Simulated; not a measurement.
Kr4+, configuration [Ar] 3d10 4s1 4p3 (not the ground configuration).

Calculated with a radial shooting solver on a logarithmic mesh with Libxc functionals: Dirac Kohn-Sham, PBE, spin-unpolarised, spherical densities, finite nucleus; open shells fill j = l - 1/2 first; Fermi nuclear charge, rms radius 4.1884 fm.

Energy parts (hartree):
| part | energy |
|---|---|
| total | -2785.24186 |
| kinetic | 2860.41923 |
| electron-nucleus | -6662.85535 |
| Hartree | 1112.01492 |
| exchange-correlation | -94.82066 |

Orbitals (lengths in bohr, moments of r in powers of bohr; <r^-3> diverges for s and p1/2; r(90%) holds 90 % of the orbital's charge):
[
 {"orbital": "1s1/2", "occ.": "2", "eigenvalue (hartree)": "-522.3083", "r(90%)": "0.0742", "<r^-3>": "-"},
 {"orbital": "2s1/2", "occ.": "2", "eigenvalue (hartree)": "-70.63729", "r(90%)": "0.284", "<r^-3>": "-"},
 {"orbital": "2p1/2", "occ.": "2", "eigenvalue (hartree)": "-64.04553", "r(90%)": "0.257", "<r^-3>": "-"},
 {"orbital": "2p3/2", "occ.": "4", "eigenvalue (hartree)": "-62.06664", "r(90%)": "0.263", "<r^-3>": "1428"},
 {"orbital": "3s1/2", "occ.": "2", "eigenvalue (hartree)": "-11.82396", "r(90%)": "0.787", "<r^-3>": "-"},
 {"orbital": "3p1/2", "occ.": "2", "eigenvalue (hartree)": "-9.49421", "r(90%)": "0.811", "<r^-3>": "-"},
 {"orbital": "3p3/2", "occ.": "4", "eigenvalue (hartree)": "-9.20232", "r(90%)": "0.827", "<r^-3>": "212.7"},
 {"orbital": "3d3/2", "occ.": "4", "eigenvalue (hartree)": "-5.14002", "r(90%)": "0.897", "<r^-3>": "27.83"},
 {"orbital": "3d5/2", "occ.": "6", "eigenvalue (hartree)": "-5.09169", "r(90%)": "0.903", "<r^-3>": "26.87"},
 {"orbital": "4s1/2", "occ.": "1", "eigenvalue (hartree)": "-2.70259", "r(90%)": "2.07", "<r^-3>": "-"},
 {"orbital": "4p1/2", "occ.": "2", "eigenvalue (hartree)": "-2.11981", "r(90%)": "2.31", "<r^-3>": "-"},
 {"orbital": "4p3/2", "occ.": "1", "eigenvalue (hartree)": "-2.08315", "r(90%)": "2.35", "<r^-3>": "26.94"},
 {"orbital": "4d3/2", "occ.": "0", "eigenvalue (hartree)": "-1.24434", "r(90%)": "3.11", "<r^-3>": "2.429"},
 {"orbital": "4d5/2", "occ.": "0", "eigenvalue (hartree)": "-1.24018", "r(90%)": "3.12", "<r^-3>": "2.360"},
 {"orbital": "5s1/2", "occ.": "0", "eigenvalue (hartree)": "-1.06620", "r(90%)": "4.32", "<r^-3>": "-"}
]

The highest occupied level is 4p3/2 at -56.685 eV. The density falls to 0.001 e/bohr^3 at r = 3.10 bohr. Summed over all electrons, <r^2> = 17.54 bohr^2, which gives a Langevin (diamagnetic) susceptibility term of -13.9 x 10^-6 cm^3/mol.

Time and hardware: the calculation behind this took 0.11 s (wall time) on one thread (processor not recorded).
